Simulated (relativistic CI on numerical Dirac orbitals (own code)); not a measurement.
Electric-dipole lines of Ra⁵⁹⁺

Calculated at this level of theory: Dirac-Coulomb-Breit CI, KLI orbitals optimised for each configuration, a model potential for QED, unscaled Slater integrals (own radial code, finite nucleus).

CI space (outside the closed core [Ar]): 3d10 4s, 3d10 4p, 3d10 4d, 3d10 4f, 3d10 5s, 3d10 5p, 3d10 5d, 3d10 5f, 3d10 5g, 3d9 4p2, 3d10 6s, 3d9 4s2, 3d8 4s 4p2, 3d10 6p, 3d9 4p 4d, 3d10 6d, 3d10 6f, 3d9 4p 4f, 3d9 4s 4p, 3d8 4s 4d2, 3d9 4d2, 3d10 7s, 3d9 4d 4f, 3d8 4s 4f2, 3d9 4s 4d, 3d9 4f2, 3d10 8s, 3d9 4s 4f, 3d8 4s2 4p, 3d9 4s 5s, 3d8 4s2 4d, 3d9 4s 5p, 3d8 4s2 4f, 3d9 4s 5d, 3d8 4s 4p 4d, 3d9 4s 5f. Levels of other configurations are missing.

```tsv
λ vac (nm)	Lower	Upper	A (s⁻¹)	E lower (eV)	E upper (eV)
0.36060	3d10 4p 2P°_1/2 [2]	3d9 4p 4f 2P_1/2 [271]	8.85e+14	136.64	3574.94
0.36065	3d10 4s 2S_1/2 [1]	3d9 4s 4f 2P°_3/2 [232]	7.90e+14	0.00	3437.76
0.36077	3d10 4s 2S_1/2 [1]	3d9 4s 4f 2P°_1/2 [231]	5.90e+14	0.00	3436.70
0.36104	3d10 4p 2P°_1/2 [2]	3d9 4p 4f 2D_3/2 [269]	8.92e+14	136.64	3570.74
0.37499	3d10 4p 2P°_3/2 [3]	3d9 4p 4f 2P_3/2 [360]	2.61e+14	390.97	3697.34
0.37563	3d10 4s 2S_1/2 [1]	3d9 4s 4f 2P°_1/2 [155]	4.49e+14	0.00	3300.68
0.37577	3d10 4s 2S_1/2 [1]	3d9 4s 4f 2P°_3/2 [154]	4.60e+14	0.00	3299.46
0.37603	3d10 4p 2P°_1/2 [2]	3d9 4p 4f 2P_1/2 [227]	4.88e+14	136.64	3433.80
0.37604	3d10 4p 2P°_1/2 [2]	3d9 4p 4f 2D_3/2 [226]	4.75e+14	136.64	3433.70
0.37614	3d10 4p 2P°_3/2 [3]	3d9 4p 4f 2D_5/2 [354]	3.58e+14	390.97	3687.23
0.37688	3d10 4p 2P°_3/2 [3]	3d9 4d2 2P_3/2 [353]	1.81e+14	390.97	3680.73
0.87313	3d10 4d 2D_3/2 [4]	3d10 5f 2F°_5/2 [13]	3.15e+13	589.10	2009.10
0.90126	3d10 4d 2D_5/2 [5]	3d10 5f 2F°_7/2 [14]	3.42e+13	642.06	2017.74
1.0186	3d10 4f 2F°_5/2 [6]	3d10 5g 2G_7/2 [15]	5.86e+13	850.87	2068.11
1.0284	3d10 4f 2F°_7/2 [7]	3d10 5g 2G_9/2 [16]	6.01e+13	866.24	2071.86
1.7077	3d10 5d 2D_5/2 [12]	3d10 6f 2F°_7/2 [29]	8.17e+12	1915.73	2641.75
2.7270	3d9 4s 4p 2F°_7/2 [22]	3d9 4s 4d 4G_9/2 [64]	3.71e+12	2539.07	2993.72
2.7402	3d10 4p 2P°_1/2 [2]	3d10 4d 2D_3/2 [4]	2.84e+12	136.64	589.10
3.1712	3d10 4s 2S_1/2 [1]	3d10 4p 2P°_3/2 [3]	1.96e+12	0.00	390.97
4.9378	3d10 4p 2P°_3/2 [3]	3d10 4d 2D_5/2 [5]	6.29e+11	390.97	642.06
```

Terms are leading LS components. Brackets give the number of a level in order of energy, since labels repeat. The list gives strong lines, with weight on those to low levels, without lines whose two gauges differ by over a factor of 2.5, among the lowest 400 of 3396 levels, so that lines to higher ones, which can be the strongest, are missing. Levels whose partners in the same complex of configurations lie outside the list can be far off, and so can their lines. Rates are taken at the computed energies, electric ones in the length gauge.

At this charge energies of transitions that change n are usually good to better than 1 %, and those within a shell (Δn = 0) to a few per cent.

LS names give the leading component of a level, which can be under half, so a name can repeat, a term be missing and a line seem to break the LS rules.

The calculation behind this took 4.7 s of wall time on one thread (processor not recorded).
